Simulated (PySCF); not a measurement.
A species of formula C5H10O2 has this rotational fingerprint, computed with PBE0-D3(BJ)/def2-SVP geometry optimisation, gas phase (PySCF):

| Item | Value |
| --- | --- |
| Rotational constants | A = 8041, B = 1055, C = 954.8 MHz |
| Dipole components | \|μa\| = 0.04 D, \|μb\| = 1.49 D, \|μc\| = 0.01 D |
| Inertial defect | -12.71 u·Å² |
| κ | -0.97 |

Question: Which structure is it? (One computed conformer of each.)
A. `[CH3:1][C:2]([CH3:3])([CH3:4])[C:5](=[O:6])[OH:7]` with C2–C5–O7–H 180°
B. `[CH3:1][C@H:2]1[CH2:3][CH2:4][O:5][CH2:6][O:7]1` with C1–C2–C3–C4 172°, C2–C3–C4–O5 -53°, C3–C4–O5–C6 56°, C4–O5–C6–O7 -61°
C. `[OH:1][CH2:2][C@@H:3]1[CH2:4][CH2:5][CH2:6][O:7]1` with H–O1–C2–C3 -47°, O1–C2–C3–C4 172°, C2–C3–C4–C5 -139°, C3–C4–C5–C6 34°, C4–C5–C6–O7 -37°, C5–C6–O7–C3 26°
D. `[CH3:1][CH2:2][CH2:3][CH2:4][C:5](=[O:6])[OH:7]` with C1–C2–C3–C4 180°, C2–C3–C4–C5 -178°, C3–C4–C5–O6 5°, C4–C5–O7–H -179°

Answer: D. It is CCCCC(=O)O, a near-prolate asymmetric top. The candidates at the same level (rigid rotor, commonest isotopes):

```tsv
SMILES	A (MHz)	B (MHz)	C (MHz)	μa (D)	μb (D)	μc (D)	Δ (u·Å²)	point group	rotor
OC[C@@H]1CCCO1	5733	1907	1570	2.80	0.83	0.55	-31.29	C1	asymmetric top
C[C@H]1CCOCO1	4861	2396	1754	0.72	1.30	1.24	-26.74	C1	asymmetric top
CCCCC(=O)O	8041	1055	954.8	0.04	1.49	0.01	-12.71	near Cs	near-prolate asymmetric top
CC(C)(C)C(=O)O	3336	2389	2004	0.55	1.50	0.01	-110.86	–	asymmetric top
```

`C[C@H]1CCOCO1` has B 127 % too high; `OC[C@@H]1CCCO1` has B 81 % too high; `CC(C)(C)C(=O)O` has B 126 % too high. No structure here is proved a minimum.

Timing: 4 timed runs behind this (PBE0-D3(BJ)/def2-SVP geometry optimisation; inputs of 17 atoms) needed 32 s to 1.9 min of wall time each, on one thread of AMD EPYC 7R43 (where recorded). Some hosts were shared with other jobs.
